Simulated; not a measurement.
H$_{8}$Al$_{2}$N$_{2}$, singlet, at a GFN2-xTB geometry (such geometries of metal compounds can be far from the true shape). Base run: CCSD/3-21G.

Input for the program:
Input:
```yaml
crystal:
  periodic: [false, false, false]
  atoms:
    - {symbol: Al, position_ang: [1.39949262, -0.05426452, -0.08274767]}
    - {symbol: Al, position_ang: [-1.40111395, 0.05296653, -0.04945354]}
    - {symbol: N, position_ang: [0.05337804, 1.37265643, 0.06906683]}
    - {symbol: H, position_ang: [0.07660763, 2.17480882, -0.56043430]}
    - {symbol: H, position_ang: [0.07974619, 1.76790285, 1.01410143]}
    - {symbol: H, position_ang: [2.23319363, -0.07263054, 1.22511740]}
    - {symbol: H, position_ang: [2.02818604, -0.09276494, -1.49292128]}
    - {symbol: N, position_ang: [-0.05133783, -1.37102310, 0.09728935]}
    - {symbol: H, position_ang: [-0.08980404, -2.18537348, -0.51558383]}
    - {symbol: H, position_ang: [-0.05442858, -1.74763430, 1.05026356]}
    - {symbol: H, position_ang: [-2.20249696, 0.09720542, 1.27784972]}
    - {symbol: H, position_ang: [-2.06420809, 0.06392672, -1.44427014]}
basis:
  gaussian:
    orbitals: 3-21G.json
magnetization: {spin_polarized: false}
correlation: {method: ccsd}
```
The basis file holds 3-21G in the JSON format of the Basis Set Exchange.

Variants of this job, named by their change:

```csv
change,ΔE vs base (kcal/mol),MP2 correlation (Eh),CC correlation without the perturbative part (Eh),basis functions
base,0.000,-0.29546,-0.33493,60
reference functional = pbe0,3.44,-,-0.34714,60
electrons = all,___,___,___,60
"fitting = cc-pVTZ-JKFIT (mean field), cc-pVTZ-RIFIT (correlation)",0.048,-0.29544,-0.33491,60
method = mp2,___,-0.29546,-,60
method = bccd,0.419,-0.29546,-0.33426,60
method = ccsd_t,___,-0.29546,-0.33493,60
accuracy = high,-0.007,-0.29546,-0.33493,60
electrons = outside_noble_gas,0.000,-0.29546,-0.33493,60
diis_vectors = 4,0.000,-0.29546,-0.33492,60
```

### Question
Some entries are withheld; supply them.

### Answer

- electrons = all, ΔE vs base (kcal/mol): -8.27
- electrons = all, MP2 correlation (Eh): -0.30935
- electrons = all, CC correlation without the perturbative part (Eh): -0.34810
- method = mp2, ΔE vs base (kcal/mol): 24.77
- method = ccsd_t, ΔE vs base (kcal/mol): -4.41
